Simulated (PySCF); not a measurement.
# A small calculation by hand: chemical shift, span and skew from a shielding tensor

Al(H)2(Me)(AsH3) (CH8AlAs), SMILES [AsH3].[CH3][AlH2] (of its parts, which are bonded in the computed structure), neutral, multiplicity 1. Atoms are numbered in the order given.

```xyz
11

Al     0.7903    -1.3660     0.0000
H      1.6133    -1.2469     1.3687
H      1.6133    -1.2469    -1.3687
C     -0.9472    -2.3058     0.0000
H     -0.7904    -3.3995     0.0000
H     -1.5555    -2.0766    -0.8921
H     -1.5555    -2.0766     0.8921
As    -0.0880     1.0985     0.0000
H     -0.9556     1.5766     1.1346
H     -0.9556     1.5766    -1.1346
H      0.8978     2.2363     0.0000
```

Geometry: ωB97X-D3(BJ)/def2-SVP. The structure was generated by enumeration; whether it is a known compound was not checked.

GIAO shieldings from KT2/pcSseg-1 (PySCF), non-relativistic, no solvent. The symmetric part of the tensor of C4 has the principal values 190.9, 198.1, 200.8 ppm. The same nucleus in TMS has σ = 185.1 ppm at this level (PySCF, at its B3LYP-D3(BJ)/def2-TZVP geometry).

### Question
Work out the isotropic shielding, the ¹³C shift against TMS, the span and the skew.

### Answer

σ(iso) = (σ11 + σ22 + σ33)/3 = 196.6 ppm. δ = σ(ref) − σ(iso) = 185.1 − (196.6) = -11.5 ppm.
Span Ω = σ33 − σ11 = 9.9 ppm. Skew κ = 3(σ(iso) − σ22)/Ω = -0.45. Tumbling in solution averages the tensor to δ; in a static solid the shielding alone would spread this spin-1/2 line over Ω.
